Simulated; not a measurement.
Program: an electronic-structure code.

The input (input.yaml):

```yaml
crystal:
  periodic: [false, false, false]
  atoms:
    - { symbol: Ge, position_ang: [0.380338, -0.197045, 0.159319] }
    - { symbol: Ge, position_ang: [0.212136, -0.014002, 2.603081] }
    - { symbol: H, position_ang: [-0.57992, -1.198317, 3.144462] }
    - { symbol: H, position_ang: [1.6545, -0.077549, 3.135445] }
    - { symbol: H, position_ang: [-0.402131, 1.332806, 2.966445] }
    - { symbol: H, position_ang: [1.77294, -0.333889, -0.451276] }
    - { symbol: Cl, position_ang: [-0.490877, 1.545346, -0.823383] }
    - { symbol: Cl, position_ang: [-0.72682, -1.92579, -0.578847] }
    - { symbol: O, position_ang: [-2.694569, 0.101032, 1.357467] }
    - { symbol: H, position_ang: [-2.796321, 0.826883, 0.75846] }
    - { symbol: H, position_ang: [-2.905676, -0.670774, 0.851727] }
basis:
  gaussian: { orbitals: def2-SVP }
hamiltonian:
  xc: hf
neb:
  order_check: false
  images: 7
  f_tol: 0.03
  max_iterations: 3
  final_atoms:
    - { symbol: Ge, position_ang: [0.380338, -0.197045, 0.159319] }
    - { symbol: Ge, position_ang: [0.212136, -0.014002, 2.603081] }
    - { symbol: H, position_ang: [-0.57992, -1.198317, 3.144462] }
    - { symbol: H, position_ang: [1.6545, -0.077549, 3.135445] }
    - { symbol: H, position_ang: [-0.402131, 1.332806, 2.966445] }
    - { symbol: H, position_ang: [1.77294, -0.333889, -0.451276] }
    - { symbol: Cl, position_ang: [-0.490877, 1.545346, -0.823383] }
    - { symbol: Cl, position_ang: [-0.72682, -1.92579, -0.578847] }
    - { symbol: O, position_ang: [-2.694569, 0.101032, 1.357467] }
    - { symbol: H, position_ang: [-2.796321, 0.826883, 0.75846] }
    - { symbol: H, position_ang: [-2.905676, -0.670774, 0.851727] }
  initial_path: idpp
```

Command:

```bash
$ dft run input.yaml --threads 4 --pin off --max-ram 5120MiB --backend cpu --events-out ev --progress --plain --runs-dir out
```

What does the program answer?

The input was rejected before any iteration.

```
Error: invalid value for `neb.final_atoms`: is identical to crystal.atoms — the two endpoints must differ for a path to exist
```

Run time: the run behind this (11 atoms in its input) lasted 0.03 s of wall time on 4 threads of Arm Neoverse V1. The host was shared, and the program was a development build.
